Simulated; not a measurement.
Mulliken charges of C2H4AlBrO, SMILES `O=[C]([AlH2])CBr` from ωB97M-V/def2-TZVPP (PBE0-D4/def2-TZVP geometry).

```json
{"atom": "O1", "x (Å)": "-0.157", "y (Å)": "-1.312", "z (Å)": "1.637", "charge (e)": "-0.268"}
{"atom": "C2", "x (Å)": "-0.049", "y (Å)": "-0.545", "z (Å)": "0.716", "charge (e)": "-0.027"}
{"atom": "Al3", "x (Å)": "0.740", "y (Å)": "1.334", "z (Å)": "0.535", "charge (e)": "0.374"}
{"atom": "C4", "x (Å)": "-0.598", "y (Å)": "-1.006", "z (Å)": "-0.654", "charge (e)": "-0.120"}
{"atom": "Br5", "x (Å)": "-0.241", "y (Å)": "0.507", "z (Å)": "-1.853", "charge (e)": "-0.023"}
{"atom": "H6", "x (Å)": "-0.168", "y (Å)": "2.561", "z (Å)": "0.966", "charge (e)": "-0.129"}
{"atom": "H7", "x (Å)": "2.307", "y (Å)": "1.461", "z (Å)": "0.329", "charge (e)": "-0.129"}
{"atom": "H8", "x (Å)": "-1.675", "y (Å)": "-1.172", "z (Å)": "-0.643", "charge (e)": "0.161"}
{"atom": "H9", "x (Å)": "-0.071", "y (Å)": "-1.873", "z (Å)": "-1.050", "charge (e)": "0.161"}
```

Q: By hand: the dipole of these point charges (1 e Å = 4.8032 D).

A: Σ q r = (-0.160, -0.035, -0.576) e Å, of length 0.599 e Å = 2.88 D.

Q: How does the dipole of the full density compare? (An estimate is asked.)

A: the program gave: (-0.182, -0.105, -0.540) e Å, 2.78 D; the point charges give 1.04 times that, at 8° from its direction.

Point charges leave out the atoms' own dipoles, such as those of lone pairs, and Mulliken's split depends on the basis, so the close match here is no proof of good charges.

Wall times of runs on this molecule (9 atoms): PBE0-D4/def2-TZVPP single point, 3.6 s; B97M-V/def2-TZVPP single point, 12 s; wB97M-V/def2-TZVPP single point, 14 s; PBE0-D4/def2-TZVP relaxation, 34 s; PBE0-D4/def2-TZVP vibrational analysis, 2.6 min. They ran on 4 threads of Arm Neoverse V2. The hosts were shared, and the program was a development build.
